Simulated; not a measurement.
A set of 12 reactions (ligand exchange), with CCSD(T)/CBS values in kJ/mol:

| reaction | ΔE |
| --- | --- |
| `C=C(C)[SiH2]F` + `C[NH][GeH3]` → `C[N]([GeH3])[SiH2]F` + `C=CC` | -83.2 |
| `BC([SiH3])[SiH2]F` + `[OH][In]([Cl])[Cl]` → `[SiH3][O][In]([Cl])[Cl]` + `BC[SiH2]F` | -81.9 |
| `C=C[SiH3]` + `C[O][Mg][OH]` → `C[O][Mg][O][SiH3]` + `C=C` | -126.1 |
| `[CH3][SnH2][CH2][AlH2]` + `OC=S` → `[AlH2][O]C=S` + `[CH3][SnH2][CH3]` | -122.6 |
| `C=C=C(Cl)O[SiH3]` + `CC(N)N` → `CC(N)N[SiH3]` + `C=C=C(O)Cl` | 40.1 |
| `BN(C)C=C` + `C[SiH](S)Cl` → `BS[SiH](C)Cl` + `C=CNC` | 69.7 |
| `C[B](F)[GeH3]` + `BNC` → `BN(C)B(C)F` + GeH₄ | -104.5 |
| `CO[SiH2]SC` + H₂Se → `CO[SiH2][SeH]` + CH₃SH | 5.8 |
| `BBC(C)=O` + `CNCF` → `BN(C)CF` + `BC(C)=O` | -148.3 |
| `B[CH](B)[AlH2]` + `CSC=N` → `BN=CSC` + `B[CH2][AlH2]` | -55.3 |
| `[CH3][GaH][CH2]O` + H₂S → `[CH3][GaH][SH]` + CH₃OH | -135.0 |
| `[SiH3][InH2]` + `N=C(O)O` → `N=C(O)[O][InH2]` + SiH₄ | -38.0 |

Isolated molecules relaxed with PBE0-D4/def2-TZVP; ΔE leaves out vibrations. CCSD(T)/CBS adds triple-zeta CCSD(T) − MP2 to the extrapolated MP2 energy (def2 sets, frozen cores). This one scheme is used for every species. Functionals use def2-TZVPP. B3LYP here is the variant with VWN-RPA as its local correlation; programs differ in this. Elements past krypton have def2 core potentials. For Ga, Ge, In, Mg, Se, Sn outer-core shells are correlated without core-valence functions, which leaves a few kJ/mol of doubt a bond. Scalar relativity is left out up to krypton. Each species was taken in one conformer, which may not be the lowest. Close contacts that the SMILES don't draw, and that count in the energies: O···B 1.75 Å in `BC(C)=O`; H···Al 2.01 Å in `B[CH](B)[AlH2]`.

(1) Give the mean, mean absolute and largest difference (level minus CCSD(T)/CBS, kJ/mol) for: PBE0-D4, B3LYP-D4, ωB97X-V, B2PLYP, PBE, r2SCAN, PBE0, HF/def2-TZVPP, MP2/def2-TZVPP, SCS-MP2/def2-TZVPP, CCSD/def2-TZVPP, MP2/def2-QZVPP, HF/CBS(def2), CCSD/CBS(def2). (Best estimate.)

The largest T1 diagnostic in the set is 0.019, for `BBC(C)=O` (customary mark 0.02).

CCSD(T)/CBS is a level of theory with its own doubt, and the functionals carry their triple-zeta basis error, so these figures describe this set and don't rank the functionals.

Results:

(1) The calculation gave: 
| level | mean | mean absolute | largest |
| --- | --- | --- | --- |
| PBE0-D4 | 4.3 | 7.8 | 21.5 |
| B3LYP-D4 | -0.7 | 5.3 | -22.4 |
| ωB97X-V | 0.8 | 3.0 | 5.6 |
| B2PLYP | -2.6 | 3.9 | -16.8 |
| PBE | 6.3 | 11.1 | 21.5 |
| r2SCAN | 1.6 | 5.0 | 10.7 |
| PBE0 | 3.9 | 8.1 | 23.4 |
| HF/def2-TZVPP | -8.6 | 14.0 | -33.5 |
| MP2/def2-TZVPP | -2.5 | 3.3 | -16.2 |
| SCS-MP2/def2-TZVPP | -3.6 | 4.1 | -9.3 |
| CCSD/def2-TZVPP | -1.2 | 2.6 | -6.0 |
| MP2/def2-QZVPP | -2.4 | 2.7 | -13.6 |
| HF/CBS(def2) | -9.3 | 14.8 | -35.8 |
| CCSD/CBS(def2) | -0.7 | 2.1 | 5.5 |

Wall-clock times of runs on species here (3 to 15 atoms): PBE0-D4/def2-TZVPP single point (48 runs), 0.25 to 12 s each on 2 to 4 threads, plus one NVIDIA H100 GPU for 2 of the runs; wB97X-V/def2-TZVPP single point (48 runs), 0.45 to 17 s each on 2 to 4 threads, plus one NVIDIA H100 GPU for 2 of the runs; PBE0-D4/def2-TZVP relaxation (48 runs), 0.6 s to 4.6 min each on 2 to 4 threads, plus one NVIDIA H100 GPU for 3 of the runs; PBE0-D4/def2-TZVP vibrational analysis (43 runs), 2.9 s to 4.3 min each on 2 to 4 threads, plus one NVIDIA H100 GPU for 3 of the runs. They ran on various AMD EPYC, Arm Neoverse and Intel Xeon processors (where recorded). Some hosts and some GPUs were shared, so the times are rough. The program was a development build.
